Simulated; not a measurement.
Reactions of `OC([SiH3])=C[SiH3]`.

Computed with an electronic-structure code on PBE0-D4/def2-TZVP structures; ΔE is electronic, products minus reactants. CCSD(T)/CBS is the MP2 limit (def2-TZVPP, def2-QZVPP) plus CCSD(T) − MP2 in def2-TZVPP, frozen cores. This one scheme is used for every species. Double bonds are as drawn, so ΔE can hold a change between cis and trans. Elements past krypton have def2 core potentials. For Sb outer-core shells are correlated without core-valence functions, which leaves a few kJ/mol of doubt a bond. One conformer a species, not always the lowest.

```json
{"reaction": "`O/C([SiH3])=C/[SiH3]` + `C=C(N)N` → `NC(N)=C[SiH3]` + `C=C(O)[SiH3]`", "HF/CBS(def2) (eV)": "-0.09"}
{"reaction": "`O/C([SiH3])=C/[SiH3]` + `OCCO` → `OCCO[SiH3]` + `O/C=C/[SiH3]`", "HF/CBS(def2) (eV)": "-1.39"}
{"reaction": "`O/C([SiH3])=C/[SiH3]` + `[OH][Al]([OH])[Cl]` → `[OH][Al]([Cl])[O][SiH3]` + `O/C=C/[SiH3]`", "HF/CBS(def2) (eV)": "-1.66"}
{"reaction": "`O/C([SiH3])=C/[SiH3]` + `CC#CS` → `CC#CS[SiH3]` + `C=C(O)[SiH3]`", "HF/CBS(def2) (eV)": "-0.57"}
{"reaction": "`O/C([SiH3])=C/[SiH3]` + `C[Si](C)(O)O` → `C[Si](O)(O)[SiH3]` + `C/C=C(\\O)[SiH3]`", "HF/CBS(def2) (eV)": "0.62"}
{"reaction": "`O/C([SiH3])=C/[SiH3]` + `[OH][SbH2]` → `[SiH3][O][SbH2]` + `O/C=C/[SiH3]`", "HF/CBS(def2) (eV)": "-1.54"}
```

Problem. Give the CCSD(T)/CBS values in the same order. (Best estimate.)

Solution. Computed: -0.07, -1.09, -1.28, -0.54, 0.60, -1.19 eV.

Largest T1 diagnostic: 0.014, for `[OH][SbH2]`.

Wall times of runs on species here (5 to 13 atoms): PBE0-D4/def2-TZVPP single point (16 runs), 1.1 to 3.8 s each on 2 to 4 threads, plus one NVIDIA H100 GPU for one of the runs; PBE0-D4/def2-TZVP vibrational analysis (10 runs), 27 s to 3 min each on 2 to 4 threads. They ran on various AMD EPYC, Arm Neoverse and Intel Xeon processors (where recorded). Some hosts and some GPUs were shared, so the times are rough. The program was a development build.
